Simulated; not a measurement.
`CC(C)C(C)C(C)C` + `O[SiH](F)[O][GeH3]` → `CO[SiH](F)[O][GeH3]` + `CCC(C)C(C)C`  (substitution at a C–C bond)

Computed with an electronic-structure code on PBE0-D4/def2-TZVP structures; ΔE is electronic, products minus reactants. CCSD(T)/CBS is the MP2 limit (def2-TZVPP, def2-QZVPP) plus CCSD(T) − MP2 in def2-TZVPP, frozen cores. Functionals use def2-TZVPP. For Ge outer-core shells are correlated without core-valence functions, which leaves a few kJ/mol of doubt a bond. Scalar relativity is left out up to krypton. Each species was taken in one conformer, which may not be the lowest.

```json
{"species": "`CC(C)C(C)C(C)C`", "LDA (SPW92) energy (Eh)": "-312.79608"}
{"species": "`O[SiH](F)[O][GeH3]`", "LDA (SPW92) energy (Eh)": "-2614.05417"}
{"species": "`CO[SiH](F)[O][GeH3]`", "LDA (SPW92) energy (Eh)": "-2652.98710"}
{"species": "`CCC(C)C(C)C`", "LDA (SPW92) energy (Eh)": "-273.84288"}
```

Work out ΔE.

ΔE = (-2652.98710) + (-273.84288) − (-312.79608) − (-2614.05417) = 0.02027 Eh = +53.2 kJ/mol. CCSD(T)/CBS gives +52.2 kJ/mol.

Largest T1 diagnostic among the species: 0.012.

Leaving LDA and LC-ωPBE aside and taking each functional with its dispersion term where it has one, the values, not all of them listed here, spread over 11.5 kJ/mol, from BLYP-D4 to PBE-QIDH. LDA lies +13.1 kJ/mol from PBE without D4. The D4 term adds +7.4 kJ/mol with B3LYP and +4.2 kJ/mol with PBE0; it sums over pairs of atoms, weighted by their polarisabilities, and B3LYP, whose exchange is more repulsive, gets the larger term.

B3LYP here is the variant with VWN-RPA as its local correlation; programs differ in this.

Wall-clock times of runs on species here (10 to 26 atoms): BLYP-D4/def2-TZVPP single point (4 runs), 1.5 to 4.9 s each on 3 to 6 threads, plus one NVIDIA H100 GPU for 3 of the runs; PBE0-D4/def2-TZVP vibrational analysis (2 runs), 1.8 to 1.9 min each on 3 to 4 threads, plus one NVIDIA H100 GPU for one of the runs. The processor was Intel Xeon Platinum 8581C (where recorded). Some hosts and some GPUs were shared, and the program was a development build.
